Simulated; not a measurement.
Values are calculated unless marked as measured or tabulated.
Ru4+, 40 electrons, occupied as [Ar] 3d10 4s1 4p6 4d4 4f1 (not the ground configuration). Code: a radial shooting solver on a logarithmic mesh with Libxc functionals. Model: scalar-relativistic Kohn-Sham, r2SCAN, spin-unpolarised, spherical densities, finite nucleus; meta-GGA in the generalised Kohn-Sham scheme; Fermi nuclear charge, rms radius 4.4809 fm.

Normalised radial functions P(r) = r R(r), r in bohr:

r,3p,3d,4f
0.002015,0.0052,0.0000,0.0000
0.002688,0.0087,0.0000,0.0000
0.003585,0.0145,0.0001,0.0000
0.004781,0.0243,0.0003,0.0000
0.006326,0.0399,0.0006,0.0000
0.008437,0.0660,0.0012,0.0000
0.01125,0.1078,0.0028,0.0000
0.01489,0.1705,0.0060,0.0000
0.01986,0.2665,0.0130,0.0000
0.02649,0.4018,0.0278,0.0000
0.03533,0.5759,0.0578,0.0001
0.04674,0.7640,0.1138,0.0002
0.06234,0.9238,0.2183,0.0006
0.08315,0.9522,0.3941,0.0016
0.11,0.7357,0.6509,0.0040
0.1467,0.1848,0.9938,0.0093
0.1957,-0.6222,1.3520,0.0203
0.261,-1.3893,1.6003,0.0414
0.3454,-1.7283,1.6025,0.0765
0.4606,-1.4950,1.3115,0.1326
0.6144,-0.9017,0.8389,0.2125
0.8129,-0.3757,0.4076,0.3119
1.084,-0.0970,0.1365,0.4229
1.446,-0.0139,0.0287,0.5213
1.929,-0.0009,0.0033,0.5856
2.552,0.0000,0.0002,0.5877
3.404,0.0000,0.0000,0.4829
4.54,0.0000,0.0000,0.2889
6.007,0.0000,0.0000,0.1126
8.012,0.0000,0.0000,0.0231

3p: eigenvalue -517.88 eV, 1 radial node at r = 0.158 bohr, <r> = 0.402 bohr, 90 % of the charge inside 0.606 bohr. 3d: eigenvalue -340.24 eV, 0 radial nodes, <r> = 0.383 bohr, 90 % of the charge inside 0.609 bohr. 4f: eigenvalue -20.398 eV, 0 radial nodes, <r> = 2.66 bohr, 90 % of the charge inside 4.20 bohr.

Time and hardware: the run behind this took 0.09 s of wall time on one thread (processor not recorded).
